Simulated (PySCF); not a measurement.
Ground-state electric properties of a mixed set of molecules.

All values: B3LYP/def2-SVPD (PySCF) at GFN2-xTB geometries, gas phase, one conformer each. Core orbitals are frozen in the response; Δα² is half the sum of the squared differences of the principal polarisabilities.

Question: Rank by dipole moment, lowest first.
A. `[CH2:1]=[CH:2][CH2:3][n:4]1[cH:5][p:6][c:7]([Cl:8])[cH:9]1` with C1–C2–C3–N4 125°, C2–C3–N4–C5 93°
B. `[F:1][C@@H:2]1[CH2:3][CH:4]=[CH:5][C:6](=[S:7])[CH2:8]1` with F1–C2–C3–C4 -171°, C2–C3–C4–C5 22°, C4–C5–C6–S7 -179°, C5–C6–C8–C2 -33°
C. `[CH2:1]=[CH:2][P:3]([CH3:4])[CH3:5]` with C1–C2–P3–C4 32°
D. `[F:1][SiH2:2][SiH2:3][CH2:4][Cl:5]` with F1–Si2–Si3–C4 55°, Si2–Si3–C4–Cl5 177°
E. `[F:1][Si@@H:2]([SiH3:3])[CH2:4][Cl:5]` with F1–Si2–C4–Cl5 -175°

Answer: E (0.29 D), C (1.13 D), D (1.56 D), B (3.29 D), A (4.81 D).

Question: Rank by polarisability anisotropy Δα, highest first.
A. `[CH2:1]=[CH:2][P:3]([CH3:4])[CH3:5]` with C1–C2–P3–C4 32°
B. `[CH2:1]=[CH:2][CH2:3][n:4]1[cH:5][p:6][c:7]([Cl:8])[cH:9]1` with C1–C2–C3–N4 125°, C2–C3–N4–C5 93°
C. `Cc1cpc(Cl)c(C)n1`
D. `[F:1][Si@@H:2]([SiH3:3])[CH2:4][Cl:5]` with F1–Si2–C4–Cl5 -175°
E. `[F:1][C@@H:2]1[CH2:3][CH:4]=[CH:5][C:6](=[S:7])[CH2:8]1` with F1–C2–C3–C4 -171°, C2–C3–C4–C5 22°, C4–C5–C6–S7 -179°, C5–C6–C8–C2 -33°
F. `[F:1][CH2:2][Si@H:3]([SiH3:4])[Cl:5]` with F1–C2–Si3–Si4 -57°

Answer: C (10.54 Å³), E (9.82 Å³), B (8.78 Å³), A (3.92 Å³), F (2.93 Å³), D (2.67 Å³).

Question: Rank by HOMO energy, lowest first.
A. `F[SiH2][SiH2]CCl`
B. `F[Si@@H]([SiH3])CCl`
C. `CC1=NC(C)=C(Cl)P=C1`
D. `F[C@@H]1CC=CC(=S)C1`
E. `C=CCn1cpc(Cl)c1`

Answer: B (-8.06 eV), A (-7.89 eV), C (-7.10 eV), E (-6.39 eV), D (-6.23 eV).

All values together:

```tsv
SMILES	formula	μ (D)	HOMO (eV)	LUMO (eV)	α (Å³)	Δα (Å³)	electrons	α per electron (Å³)
C=CP(C)C	C4H9P	1.13	-6.20	-0.35	11.55	3.92	48	0.241
FC[Si@H]([SiH3])Cl	CH6ClFSi2	0.40	-8.13	-0.93	12.43	2.93	66	0.188
F[SiH2][SiH2]CCl	CH6ClFSi2	1.56	-7.89	-1.31	12.36	5.66	66	0.187
F[C@@H]1CC=CC(=S)C1	C6H7FS	3.29	-6.23	-2.90	14.36	9.82	68	0.211
Cc1cpc(Cl)c(C)n1	C6H7ClNP	1.53	-7.10	-2.30	17.39	10.54	82	0.212
C=CCn1cpc(Cl)c1	C6H7ClNP	4.81	-6.39	-0.90	17.38	8.78	82	0.212
F[Si@@H]([SiH3])CCl	CH6ClFSi2	0.29	-8.06	-1.01	12.09	2.67	66	0.183
```

Conformers: `[CH2:1]=[CH:2][P:3]([CH3:4])[CH3:5]` with C1–C2–P3–C4 32°; `[F:1][CH2:2][Si@H:3]([SiH3:4])[Cl:5]` with F1–C2–Si3–Si4 -57°; `[F:1][SiH2:2][SiH2:3][CH2:4][Cl:5]` with F1–Si2–Si3–C4 55°, Si2–Si3–C4–Cl5 177°; `[F:1][C@@H:2]1[CH2:3][CH:4]=[CH:5][C:6](=[S:7])[CH2:8]1` with F1–C2–C3–C4 -171°, C2–C3–C4–C5 22°, C4–C5–C6–S7 -179°, C5–C6–C8–C2 -33°; `[CH2:1]=[CH:2][CH2:3][n:4]1[cH:5][p:6][c:7]([Cl:8])[cH:9]1` with C1–C2–C3–N4 125°, C2–C3–N4–C5 93°; `[F:1][Si@@H:2]([SiH3:3])[CH2:4][Cl:5]` with F1–Si2–C4–Cl5 -175°.

Q: How closely does the mean polarisability follow the number of electrons in this set?

A: The correlation coefficient is 0.88; α per electron runs from 0.183 to 0.241 Å³.

Timing: 7 timed runs behind this (TDDFT B3LYP/def2-SVPD; inputs of 11 to 16 atoms) took 27 s to 2.3 min of wall time each (median 62 s), on one thread of Arm Neoverse N1 (where recorded). Some hosts were shared, so the times are rough.
